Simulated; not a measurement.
Reactions of H₄MoN₂O₂ (`[NH]=[Mo](=[NH])([OH])[OH]`).

Program: an electronic-structure code. Geometries: PBE0-D4/def2-TZVP. ΔE: electronic, gas phase. CCSD(T)/CBS adds triple-zeta CCSD(T) − MP2 to the extrapolated MP2 energy (def2 sets, frozen cores). This one scheme is used for every species. DFT in def2-TZVPP. def2 core potentials past Kr. For Mo, Sc, W outer-core shells are correlated without core-valence functions, which leaves a few kJ/mol of doubt a bond. Scalar relativity is left out up to krypton. One conformer a species, not always the lowest.

```tsv
reaction	B2PLYP (eV)	MP2/CBS(def2) (eV)
`[NH]=[Mo](=[NH])([OH])[OH]` + CH₄ → `[CH3][Mo](=[NH])(=[NH])[OH]` + H₂O	1.10	0.94
`[NH]=[Mo](=[NH])([OH])[OH]` + NH₃ → `[NH]=[Mo](=[NH])([NH2])[OH]` + H₂O	0.31	0.21
`[NH]=[Mo](=[NH])([OH])[OH]` + H–F → `[NH]=[Mo](=[NH])([OH])[F]` + H₂O	-0.36	-0.28
`[NH]=[Mo](=[NH])([OH])[OH]` + HCl → `[NH]=[Mo](=[NH])([OH])[Cl]` + H₂O	-0.50	-0.73
`[NH]=[Mo](=[NH])([OH])[OH]` + `N[Si](O)(Cl)Cl` → `[NH]=[Mo](=[NH])([NH2])[OH]` + `O[Si](O)(Cl)Cl`	-0.14	-0.18
`[NH]=[Mo](=[NH])([OH])[OH]` + `[O]=[W]([F])(=[S])[Cl]` → `[NH]=[Mo](=[NH])([OH])[F]` + `[O]=[W]([OH])(=[S])[Cl]`	-0.19	-0.19
`[NH]=[Mo](=[NH])([OH])[OH]` → `[NH2][Mo]([NH2])(=[O])=[O]`	-1.27	-1.13
`[NH]=[Mo](=[NH])([OH])[OH]` + `[CH3][Sc]([F])[F]` → `[CH3][Mo](=[NH])(=[NH])[OH]` + `[OH][Sc]([F])[F]`	-1.07	-1.13
```

Question: Give the CCSD(T)/CBS values in the same order. (Estimate.)

Answer: the program gave: 0.93, 0.24, -0.31, -0.55, -0.17, -0.19, -1.05, -1.09 eV.

Largest T1 diagnostic: 0.024, for `[NH2][Mo]([NH2])(=[O])=[O]`.

Wall times of runs on species here (2 to 11 atoms): PBE0-D4/def2-TZVPP single point (17 runs), 0.15 to 4.6 s each on 2 to 4 threads; CCSD(T)/def2-TZVPP single point (17 runs), 0.25 s to 6 min each on 2 to 4 threads, plus one NVIDIA H100 GPU for one of the runs. They ran on various AMD EPYC, Arm Neoverse and Intel Xeon processors (where recorded). Some hosts and some GPUs were shared, so the times are rough. The program was a development build.
